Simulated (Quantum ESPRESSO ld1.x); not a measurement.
The numbers below are computed, except where a source is named.
How relativity changes the ionisation of the curium ion Cm+ ([Rn] 5f7 7s2) to Cm2+ ([Rn] 5f8). Spin-unpolarised spherical Kohn-Sham, PBEsol, point nucleus, ld1.x of Quantum ESPRESSO 7.5. A level marked "c x" has the speed of light scaled by that factor and shares open shells by 2j + 1; other Dirac levels either fill j = l - 1/2 first or share by 2j + 1.

\begin{tabular}{lrrrrr}
level & E(Cm+) (hartree) & E(Cm2+) (hartree) & IE (eV) & HOMO & <r> HOMO (bohr) \\ \hline
non-rel. & -28391.181 & -28391.224 & -1.173 & 7s & 3.967 \\
scalar-rel. & -31218.050 & -31217.692 & 9.755 & 7s & 3.459 \\
Dirac, 2j+1 shares & -31358.68 & -31358.31 & 10.004 & 7s1/2 & 3.464 \\
Dirac, low j first & -31358.83 & -31358.43 & 10.828 & 7s1/2 & 3.469 \\
Dirac, c x 0.85 & -33243.91 & -33243.33 & 15.814 & 5f7/2 & 1.327 \\
Dirac, c x 2 & -28983.60 & -28983.55 & 1.354 & 7s1/2 & 3.864 \\
Dirac, c x 10 & -28413.58 & -28413.61 & -1.074 & 7s1/2 & 3.963 \\
\end{tabular}

NIST Atomic Spectra Database: 12.4 eV (semi-empirical). The relativistic part of the total energy of Cm+ is -2968 hartree (Dirac, low j first), 10 % of the non-relativistic value. Spin polarisation and multiplet splitting of open shells are left out at every level.

Beside tabulated values, note that relativity, absent from the non-relativistic runs, is large for the heavy elements, and spin-unpolarised runs miss the spin-polarisation part of the exchange energy of open shells, and scalar-relativistic runs lack spin-orbit coupling.

Time and hardware: 14 timed runs behind this needed 0.66 to 1.2 s of wall time each (median 1 s), on one thread (processor not recorded).
